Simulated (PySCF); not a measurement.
# ¹⁹F chemical shifts

PySCF calculation with GFN2-xTB structure and shielding tensors at PBE0/pcSseg-1 (GIAO); one conformer, no relativistic terms, one averaged value for each set of equivalent atoms, gas phase.

Shieldings were converted by a linear fit to measured shifts: ¹⁹F: δ = 146.13 − 0.903σ +14.6 on sp3 carbon (rms 6.0 ppm, 223 shifts, 7.0 ppm with the 5 outliers that the fit left out vs CFCl3, solution or neat liquid). A few per cent of atoms miss by over 2 rms, more outside the fitted compound classes.

**Question.** Give the ¹⁹F shifts of `F[C@@H]1CCC2(CC2)[C@H]1F`.

**Answer.** 
```tsv
compound	environment	δ (ppm)
[F:1][C@@H:2]1[CH2:3][CH2:4][C:5]2([CH2:6][CH2:7]2)[C@H:8]1[F:9]	F9: fluorine on an sp3 carbon	-182.8
[F:1][C@@H:2]1[CH2:3][CH2:4][C:5]2([CH2:6][CH2:7]2)[C@H:8]1[F:9]	F1: fluorine on an sp3 carbon	-188.6
```

**Question.** Order these by ¹⁹F shift, lowest first.
A. C=C(F)[Si]1(O[SiH3])[SiH2]O[SiH2]1
B. C=C/C(=C/C)C(=O)F
C. O=C(OC(=O)C(F)(F)F)C(F)(F)F
D. C#Cc1n[nH]nc1F

**Answer.** D (-143.8 ppm, aryl fluorine), A (-107.9 ppm, vinylic fluorine), C (-73.4 ppm, fluorine of a CF3 group), B (40.8 ppm, fluorine bonded to C).

Time and hardware: 5 timed runs behind this (PBE0/pcSseg-1 NMR shielding; inputs of 10 to 19 atoms) needed 14 s to 1.9 min of wall time each (median 64 s), on one thread of Arm Neoverse N1 (where recorded). Some hosts were shared with other jobs, which can slow a run.
